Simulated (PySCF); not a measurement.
**Finite-field polarisability of O⁺ (oxygen, charge +1)**

[He] 2s2 2p3, high-spin 4S determinant. All numbers are calculated (PySCF 2.14, the non-relativistic Hamiltonian (point nucleus), in dyall-av3z (15s9p3d2f, 71 functions)). Frozen: 1s2. Energy changes in a uniform field (μhartree):

| axis | F (au) | HF | MP2 | CCSD | CCSD(T) |
| --- | --- | --- | --- | --- | --- |
| x | 0.0087 | -99.598 | -96.177 | -96.411 | -96.520 |
| x | 0.0174 | -398.420 | -384.760 | -385.691 | -386.127 |

Q: Derive α along x at CCSD(T) from the two fields.

A: With ΔE = −αF²/2 − γF⁴/24, α = −(16 ΔE(F) − ΔE(2F))/(6F²) = 2.550 bohr³.

Q: And the mean polarisability at each level?

A: HF 2.632, MP2 2.541, CCSD 2.547, CCSD(T) 2.550 bohr³.
